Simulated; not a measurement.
Computed with an electronic-structure code on PBE0-D4/def2-TZVP structures; ΔE is electronic, products minus reactants. CCSD(T)/CBS is the MP2 limit (def2-TZVPP, def2-QZVPP) plus CCSD(T) − MP2 in def2-TZVPP, frozen cores. This one scheme is used for every species. Functionals use def2-TZVPP. One conformer a species, not always the lowest.

Reaction (cleavage of the B–B bond): `BB(C)F` + CH₃OH → `COB(C)F` + BH₃

```
         level  ΔE (kcal/mol)
       ωB97M-V          -40.2
MP2/def2-TZVPP          -41.7
```

Q: What does CCSD(T)/CBS give? (Best estimate.)

A: the program gave: -39.6 kcal/mol. The listed levels differ from it by -0.6, -2.1 kcal/mol.

Largest T1 diagnostic among the species: 0.012.

Leaving LDA and LC-ωPBE aside and taking each functional with its dispersion term where it has one, the values, not all of them listed here, spread over 5.0 kcal/mol, from BHLYP-D4 to PBE-D4. LDA lies −3.1 kcal/mol from PBE without D4. From PBE to PBE0 (25 % exact exchange), in def2-TZVPP and without D4, ΔE moves by −1.5 kcal/mol.

CCSD(T)/CBS has its own doubt, a few kJ/mol and more with outer-core shells, so smaller differences from it don't rank the levels.

Wall-clock times of runs on species here (4 to 11 atoms): PBE0-D4/def2-TZVPP single point (4 runs), 0.45 to 2.4 s each; PBE0-D4/def2-TZVP vibrational analysis (4 runs), 3.5 s to 2.1 min each. They ran on 2 to 4 threads of AMD EPYC 7B13 or Arm Neoverse V1 (where recorded). Some hosts were shared, so the times are rough. The program was a development build.
